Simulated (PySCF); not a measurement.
Calculation: PBE-D3(BJ)/def2-TZVP // PBE0-D3(BJ)/def2-SVP in PySCF. Gas-phase values, no solvent. One relaxed conformer stands for a flexible species; it need not be the lowest. Excitations are Tamm–Dancoff values on a coarser integration grid. The basis has no diffuse functions, so Rydberg states are missing or too high.

Reference species (SMILES): `N#[C][GeH2][NH2]` (neutral, multiplicity 1).

| Property | Value |
|---|---|
| S1 excitation (TDA) | 5.13 eV |
| LUMO | -1.57 eV |
| S1 oscillator strength | 0.010 |
| HOMO | -6.57 eV |

Changed species: `N#[C][GeH2][GeH2][GeH2][NH2]` (n = 3; the reference has n = 1).

Task: Predict the effect on the S1 excitation (TDA), LUMO, S1 oscillator strength and HOMO.

Result: the S1 excitation (TDA) decreases by 0.42 eV, to 4.71 eV; the LUMO drops by 0.07 eV, to -1.64 eV; the S1 oscillator strength stays essentially unchanged; the HOMO goes up by 0.32 eV, to -6.25 eV.
